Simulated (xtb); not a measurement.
Intended: F$_{3}$Gd (SMILES [F][Gd]([F])[F]), multiplicity 8, at a GFN2-xTB geometry (such geometries of metal compounds can be far from the true shape) (GFN-xTB holds the 4f electrons in the core, so unpaired electrons go into valence orbitals and the state isn't the physical one), xtb with GFN2-xTB with ALPB(water).

Input for xtb:
```
$ xtb mol.xyz --gfn 2 --chrg 0 --uhf 7 --alpb dsmo --json

# file mol.xyz
4

Gd     0.16090987    -0.19183516    -0.35220894
F     -1.72584718    -0.05273151     0.73507864
F     -0.65338502     1.74166647     0.24770069
F      1.23498424    -0.32477386     1.52181756
```

It wrote (shortened):

```
   ID    Z sym.   atoms
    1   64 Gd     1
    2    9 F      2-4

           -------------------------------------------------
          |                Calculation Setup                |
           -------------------------------------------------

########################################################################
[ERROR] Program stopped due to fatal error
-2- Could not setup defaults
-1- solv_model_loadInternalParam: solvent: 'dsmo' is not parametrized
########################################################################
```

### Question
Why isn't this the intended calculation, and what should change?

### Answer
The solvent name `dsmo` (a misspelling of `dmso`) is not on the ALPB list, and the intended solvent is water. The program stops before any SCF cycle: `-1- solv_model_loadInternalParam: solvent: 'dsmo' is not parametrized`. Mend: a solvent from the ALPB list, here water as in the mended run.
```diff
-$ xtb mol.xyz --gfn 2 --chrg 0 --uhf 7 --alpb dsmo --json
+$ xtb mol.xyz --gfn 2 --chrg 0 --uhf 7 --alpb water --json
```
The mended run converges to -14.87023 Eh.
